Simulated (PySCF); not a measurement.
C9H21O4V (singlet state).
Atom-mapped SMILES: `[CH3:1][CH:2]([CH3:3])[O:4][V:5](=[O:6])([O:7][CH:8]([CH3:9])[CH3:10])[O:11][CH:12]([CH3:13])[CH3:14]` (hydrogens: H15, H16, H17 on C1; H18 on C2; H19, H20, H21 on C3; H22 on C8; H23, H24, H25 on C9; H26, H27, H28 on C10; H29 on C12; H30, H31, H32 on C13; H33, H34, H35 on C14)

Structure used (PBE0-D3(BJ)/def2-SVP), in Å, numbered top down from 1:
```
atom  x, y, z in Å
C1    -3.2137   -1.3314    0.1624
C2    -2.0409   -2.1501   -0.3483
C3    -1.3691   -2.9632    0.7454
O4    -1.0947   -1.3171   -0.9860
V5    -0.0891    0.0220   -0.4957
O6    -0.4820    0.4644    0.9464
O7    -0.3124    1.3751   -1.5767
C8    -0.6027    2.7466   -1.3980
C9    -1.9814    2.9217   -0.7846
C10    0.4942    3.4126   -0.5836
O11    1.5876   -0.4611   -0.4712
C12    2.6392   -0.4480    0.4712
C13    3.8983   -0.9177   -0.2336
C14    2.2829   -1.2984    1.6778
H15   -2.8781   -0.6327    0.9442
H16   -3.9882   -1.9863    0.5893
H17   -3.6629   -0.7496   -0.6559
H18   -2.4002   -2.8397   -1.1346
H19   -2.0728   -3.6888    1.1806
H20   -1.0146   -2.2998    1.5499
H21   -0.5067   -3.5133    0.3413
H22   -0.6054    3.1803   -2.4151
H23   -2.7409    2.4122   -1.3957
H24   -2.0034    2.4939    0.2295
H25   -2.2454    3.9880   -0.7194
H26    1.4764    3.2396   -1.0477
H27    0.3277    4.4983   -0.5163
H28    0.5105    3.0010    0.4380
H29    2.7855    0.5977    0.8051
H30    4.1087   -0.2837   -1.1067
H31    3.7718   -1.9539   -0.5829
H32    4.7631   -0.8791    0.4458
H33    2.1214   -2.3442    1.3724
H34    1.3645   -0.9241    2.1528
H35    3.0926   -1.2740    2.4226
```

Computed with TDDFT PBE0/def2-SVPD, vertical, gas phase, core orbitals frozen in the response in PySCF 2.14.0, density-fitted response routines.

Question: Predict the UV-vis stick spectrum at this level.

Answer: 

| state | E (eV) | λ (nm) | f | main configurations (H = HOMO, L = LUMO) |
| --- | --- | --- | --- | --- |
| S1 | 4.51 | 275.0 | 0.0059 | H→L (83%) |
| S2 | 4.58 | 270.5 | 0.0076 | H→L+1 (67%), H-2→L (12%), H-1→L+1 (11%) |
| S3 | 4.74 | 261.8 | 0.0004 | H-2→L+1 (44%), H-1→L (42%) |
| S4 | 4.82 | 257.2 | 0.0023 | H-1→L+1 (46%), H-2→L (43%) |
| S5 | 4.93 | 251.6 | 0.036 | H-2→L (25%), H-1→L+1 (21%), H-3→L (20%) |
| S6 | 4.99 | 248.2 | 0.038 | H-2→L+1 (27%), H-1→L (23%), H-3→L+1 (20%) |
| S7 | 5.27 | 235.4 | 0.020 | H-3→L (44%), H-3→L+1 (20%) |
| S8 | 5.29 | 234.5 | 0.018 | H-3→L+1 (47%), H-3→L (20%) |
| S9 | 5.46 | 227.1 | 0.0004 | H-4→L (70%), H-5→L+1 (9%) |
| S10 | 5.55 | 223.3 | 0.015 | H→L+2 (74%) |

Triplets (Tamm–Dancoff): T1 4.17 eV, H→L+1 (82%); T2 4.20 eV, H→L (77%); T3 4.48 eV, H-2→L (51%), H-1→L (19%), H-1→L+1 (10%); T4 4.50 eV, H-1→L (51%), H-2→L+1 (16%), H-1→L+1 (13%).

The lowest singlet lies at 4.51 eV (275 nm, ultraviolet) and is weak; its leading configuration is HOMO→LUMO (83%). The most intense listed level is S6 at 4.99 eV (248 nm, f = 0.038), 0.49 eV above S1. For S1 the Löwdin share of vanadium is at most 6% in HOMO and 68% in LUMO (ligand-to-metal charge transfer by this measure). Weighted by f, the mean energy of these states is 5.07 eV. The oscillator strengths of these states sum to 0.143; summed over the whole spectrum of an exact calculation they would give the number of electrons, 130 (Thomas–Reiche–Kuhn). Of the 10 states listed, 5 reach f = 0.01 and 2 stay under 0.0005. The window holds the lowest 10 singlets.

The TDDFT PBE0/def2-SVPD run behind this (35 atoms in its input) took 3.3 min of wall time on 2 threads of AMD EPYC 9R14, with a peak memory of 4 GiB. The host was shared, so the time is rough.
